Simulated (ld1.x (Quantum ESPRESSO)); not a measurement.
# nitrogen: RRKJ pseudisation with PBE, fully relativistic reference atom.

```
Element                 : nitrogen (N)
Generator               : ld1.x (Quantum ESPRESSO) 7.5
Type                    : norm-conserving RRKJ (Kleinman–Bylander form)
Functional              : PBE
Relativity              : fully relativistic
Frozen core             : [He]
Valence charge          : 5
Reference configuration : 2s1.5 2p3.5
Partial waves           : 2s (bound): rc 0.95 bohr; 2p (bound): rc 1.95 bohr; 3d channel at -0.1 Ry: rc 2.10 bohr
Local potential         : all-electron potential smoothed inside 0.80 bohr (lloc = -1)
Core correction         : Bessel-smoothed model core inside 0.50 bohr
```

Open shells are filled in proportion to 2j + 1 (rel_dist='average').

Results:

- Cutoffs needed: 70 Ry and 100 Ry (the cutoffs (Ry, on a coarse ladder) from which the occupation-weighted sum of valence levels, in a spherical-Bessel basis at the reference potential, stays within 10 and 1 mRy of its value at 400 Ry)
- Ghost test: no extra level below or beside the all-electron valence levels (s, p1/2, p3/2, d3/2, d5/2, f tested) (spherical-Bessel basis up to 400 Ry, 20 bohr box)
- Largest excitation error: +3736 meV (all-electron minus pseudo) for 2s1 2p0, out of 7 test configurations

Generation and tests took about 2 s on one core of a shared server CPU.
